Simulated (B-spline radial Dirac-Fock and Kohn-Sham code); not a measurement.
**Md²⁺: M5-N45N45 lines in intermediate coupling**

System: the Md²⁺ ion, configuration [Rn] 5f13, inside a Watson sphere of charge -2 and radius 3 Å (a model of the Madelung potential; inside it an electron's potential energy is raised by 9.6 eV).

Model: ΔSCF Dirac-Fock with Breit, self-energy and vacuum polarisation, finite nucleus, configuration average. Program: an atomic code on a B-spline grid. The two-hole levels come from diagonalising the Coulomb interaction among the jj configurations; intensities are independent-particle Coulomb rates. Kinetic energies are from the vacuum level. The model has no electron correlation. Open outer shells are spectators and are not coupled to the holes.

```csv
kinetic energy (eV),J,leading jj holes (weight),leading LS term (weight)
2338.1,0,N4N4 (1.00),³P0 (0.54)
2351.6,2,N4N4 (1.00),³F2 (0.63)
2416.4,4,N4N5 (1.00),¹G4 (0.84)
2417.3,1,N4N5 (1.00),³P1 (1.00)
2419.6,2,N4N5 (1.00),³P2 (0.51)
2425.0,3,N4N5 (1.00),³F3 (1.00)
2477.7,0,N5N5 (1.00),¹S0 (0.54)
2489.2,2,N5N5 (1.00),¹D2 (0.49)
2493.9,4,N5N5 (1.00),³F4 (0.84)
```

The intensity is shared as follows: 2493.9 eV 26.7 %, 2416.4 eV 21.4 %, 2489.2 eV 18.9 %, 2425.0 eV 10.4 %, 2419.6 eV 10.0 %, 2417.3 eV 6.4 %, 2477.7 eV 5.6 %, 2351.6 eV 0.5 %, 2338.1 eV 0.2 %.

The strongest line, by its leading LS label ³F4, lies at 2493.9 eV. The mean weight of the leading component is 1.00 in jj and 0.71 in LS coupling, so jj labels describe these levels better.

Values without a named source are computed, but for edge energies of neutral atoms, which are taken from tables.
